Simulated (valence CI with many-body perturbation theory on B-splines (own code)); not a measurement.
## E1 line list for Rf LXXIII

Level of theory: configuration interaction combined with many-body perturbation theory (CI+MBPT): four valence electrons over a frozen Dirac-Fock core [Ar] 3d10, a basis of 11 s, 11 p, 9 d, 7 f, 5 g, 2 h, 1 i functions for each j, with the one-electron correlation potential Σ1 (screened to all orders), the two-electron term Σ2, the three-electron term Σ3, Breit, model QED; selected single and double excitations, second order for the rest (own B-spline code, finite nucleus).

The last digits are not significant, and no measured levels were compared; by estimate large intervals hold to a few tenths of a per cent, small ones and those within an open d or f shell to about a per cent.

Lines 101 to 150 of 250 in falling wavelength, among levels below 1881.1 eV, chosen from the strongest by gf and those to the six lowest levels. Wavelengths and rates use the calculated energies. Electric multipoles are in the length gauge, E1 and E2 with the static RPA response of the core. Weak lines are less certain than strong ones. Lines between different terms over intervals too small for the method are left out, as are lines whose strength nearly cancels. Where a level lies close to another of its J and parity, the split of strength between their lines is uncertain. The highest levels of a list are the least certain.

Levels are named by their leading jj configuration (3d3/2^4 stands for four electrons in 3d with j = 3/2), which in mixed levels can hold well under half, so a name can repeat and another be missing. Letters in brackets count levels of one name in rising energy.

```tsv
λ vac (nm)	Upper	Lower	A (s⁻¹)	S (a.u.) with core polarisation	S without
3.093	(4s 4p1/2 4p3/2 4d5/2) J=3 [a]	(4s 4p1/2 4p3/2^2) J=2 [a]	1.62e+12	1.65e-01	1.72e-01
3.086	(4s 4p1/2 4p3/2 4d5/2) J=2 [d]	(4s 4p1/2 4p3/2^2) J=2 [b]	2.88e+11	2.08e-02	2.17e-02
3.079	(4s 4p1/2 4p3/2 4d5/2) J=2 [d]	(4s 4p1/2 4p3/2^2) J=1 [a]	6.74e+11	4.86e-02	5.05e-02
3.049	(4s^2 4p3/2 4d5/2) J=3	(4s^2 4p3/2^2) J=2	2.88e+12	2.82e-01	2.94e-01
3.048	(4s 4p1/2 4p3/2 4d5/2) J=4 [c]	(4s 4p1/2 4p3/2^2) J=3	1.44e+12	1.81e-01	1.88e-01
3.041	(4s 4p1/2 4p3/2 4d5/2) J=3 [b]	(4s 4p1/2 4p3/2^2) J=2 [a]	4.80e+11	4.66e-02	4.85e-02
3.039	(4s 4p1/2^2 4f5/2) J=2	(4s 4p1/2^2 4d3/2) J=2	1.51e+11	1.05e-02	1.09e-02
3.034	(4s 4p1/2^2 4d5/2) J=2	(4s 4p1/2^2 4p3/2) J=2	1.98e+11	1.36e-02	1.42e-02
3.028	(4s 4p1/2 4p3/2 4d5/2) J=1 [a]	(4s 4p1/2 4p3/2^2) J=2 [a]	2.04e+11	8.37e-03	8.72e-03
3.019	(4s 4p1/2^2 4f5/2) J=3	(4s 4p1/2^2 4d3/2) J=2	1.02e+12	9.68e-02	1.01e-01
3.005	(4s^2 4p3/2 4d5/2) J=1	(4s^2 4p3/2^2) J=2	2.00e+11	8.05e-03	8.39e-03
2.998	(4s^2 4p1/2 4f5/2) J=3	(4s^2 4p1/2 4d3/2) J=2	1.06e+12	9.84e-02	1.02e-01
2.990	(4s^2 4p3/2^2) J=2	(4s 4p1/2^2 4p3/2) J=1	3.89e+09	2.57e-04	2.68e-04
2.989	(4s 4p1/2^2 4f5/2) J=2	(4s 4p1/2^2 4d3/2) J=1	1.09e+12	7.20e-02	7.49e-02
2.961	(4s 4p1/2 4p3/2 4d5/2) J=3 [c]	(4s 4p1/2 4p3/2^2) J=2 [a]	5.88e+11	5.27e-02	5.49e-02
2.936	(4s 4p1/2 4p3/2 4d5/2) J=3 [d]	(4s 4p1/2 4p3/2^2) J=3	1.46e+11	1.28e-02	1.33e-02
2.919	(4s^2 4p1/2 4f5/2) J=2	(4s^2 4p1/2 4d3/2) J=2	1.55e+11	9.52e-03	9.91e-03
2.886	(4s^2 4p3/2^2) J=0	(4s 4p1/2^2 4p3/2) J=1	3.05e+09	3.61e-05	3.77e-05
2.836	(4s^2 4p3/2^2) J=2	(4s 4p1/2^2 4p3/2) J=2	7.72e+08	4.34e-05	4.53e-05
2.710	(4s^2 4p1/2 4f7/2) J=3	(4s^2 4p1/2 4d3/2) J=2	8.99e+06	6.18e-07	6.43e-07
2.584	(4s^2 4p1/2 4f5/2) J=2	(4s 4p1/2^2 4p3/2) J=1	8.51e+10	3.63e-03	3.78e-03
2.524	(4s^2 4p1/2 4f5/2) J=3	(4s 4p1/2^2 4p3/2) J=2	5.78e+08	3.21e-05	3.35e-05
2.468	(4s^2 4p1/2 4f5/2) J=2	(4s 4p1/2^2 4p3/2) J=2	8.34e+07	3.09e-06	3.24e-06
2.317	(4s^2 4p1/2 4f7/2) J=3	(4s 4p1/2^2 4p3/2) J=2	1.03e+08	4.42e-06	4.55e-06
1.659	(4p1/2^2 4p3/2^2) J=2	(4s^2 4p1/2 4d3/2) J=2	1.52e+08	1.71e-06	1.77e-06
1.586	(4s 4p1/2 4p3/2^2) J=2 [a]	(4s^2 4p1/2 4p3/2) J=2	3.63e+10	3.57e-04	3.75e-04
1.586	(4s^2 4d3/2^2) J=2	(4s^2 4p1/2 4d5/2) J=2	6.15e+11	6.05e-03	6.32e-03
1.584	(4s 4p1/2 4p3/2 4d5/2) J=2 [a]	(4s^2 4p1/2 4d5/2) J=2	1.16e+12	1.14e-02	1.19e-02
1.582	(4s 4p1/2 4p3/2 4d3/2) J=1 [a]	(4s^2 4p1/2 4d3/2) J=2	1.32e+11	7.74e-04	8.09e-04
1.580	(4s 4p1/2 4p3/2 4d3/2) J=2 [a]	(4s^2 4p1/2 4d3/2) J=2	4.70e+11	4.57e-03	4.78e-03
1.573	(4s 4p1/2 4p3/2^2) J=2 [a]	(4s^2 4p1/2 4p3/2) J=1	3.19e+12	3.06e-02	3.20e-02
1.571	(4s 4p1/2 4p3/2 4d3/2) J=3 [a]	(4s^2 4p1/2 4d3/2) J=2	2.41e+11	3.23e-03	3.38e-03
1.558	(4s 4p1/2 4p3/2 4d5/2) J=3 [b]	(4s^2 4p1/2 4d5/2) J=3	1.98e+12	2.59e-02	2.71e-02
1.556	(4s 4p1/2 4p3/2^2) J=3	(4s^2 4p1/2 4p3/2) J=2	2.64e+12	3.43e-02	3.59e-02
1.550	(4s 4p1/2 4p3/2 4d5/2) J=4 [b]	(4s^2 4p1/2 4d5/2) J=3	1.74e+12	2.87e-02	3.00e-02
1.546	(4s 4p1/2 4p3/2 4d5/2) J=2 [b]	(4s^2 4p1/2 4d5/2) J=3	1.96e+12	1.79e-02	1.87e-02
1.545	(4p1/2^2 4p3/2^2) J=2	(4s 4p1/2^2 4p3/2) J=1	6.14e+12	5.58e-02	5.83e-02
1.536	(4s 4p1/2 4p3/2 4d5/2) J=3 [c]	(4s^2 4p1/2 4d5/2) J=3	3.72e+11	4.66e-03	4.88e-03
1.535	(4p1/2^2 4p3/2 4d3/2) J=2	(4s 4p1/2^2 4d3/2) J=2	2.04e+12	1.82e-02	1.90e-02
1.532	(4s 4p1/2 4p3/2 4d5/2) J=3 [c]	(4s^2 4p1/2 4d5/2) J=2	1.20e+13	1.49e-01	1.56e-01
1.531	(4s 4p1/2 4p3/2 4d5/2) J=4 [c]	(4s^2 4p1/2 4d5/2) J=3	6.95e+12	1.11e-01	1.16e-01
1.527	(4s 4p1/2 4p3/2^2) J=0	(4s^2 4p1/2 4p3/2) J=1	5.97e+12	1.05e-02	1.10e-02
1.523	(4s 4p1/2 4p3/2 4d3/2) J=1 [d]	(4s^2 4p1/2 4d3/2) J=1	7.39e+12	3.87e-02	4.04e-02
1.523	(4s 4p1/2 4p3/2 4d5/2) J=1 [b]	(4s^2 4p1/2 4d5/2) J=2	4.49e+12	2.35e-02	2.46e-02
1.522	(4p1/2^2 4p3/2 4d3/2) J=2	(4s 4p1/2^2 4d3/2) J=1	2.59e+12	2.25e-02	2.35e-02
1.522	(4s 4p1/2 4p3/2 4d3/2) J=2 [b]	(4s^2 4p1/2 4d3/2) J=2	7.76e+12	6.75e-02	7.06e-02
1.519	(4p1/2^2 4p3/2^2) J=0	(4s 4p1/2^2 4p3/2) J=1	1.08e+13	1.87e-02	1.95e-02
1.519	(4s 4p1/2 4p3/2 4d3/2) J=2 [d]	(4s^2 4p1/2 4d3/2) J=1	1.44e+13	1.24e-01	1.30e-01
1.515	(4s 4p1/2 4p3/2 4d3/2) J=0 [b]	(4s^2 4p1/2 4d3/2) J=1	9.76e+12	1.68e-02	1.75e-02
1.514	(4s 4p1/2 4p3/2^2) J=1 [a]	(4s^2 4p1/2 4p3/2) J=2	4.43e+11	2.28e-03	2.38e-03
```

The run behind this took 3.1 min of wall time on one thread of Arm Neoverse V2. The host was shared with other jobs, which can slow a run.
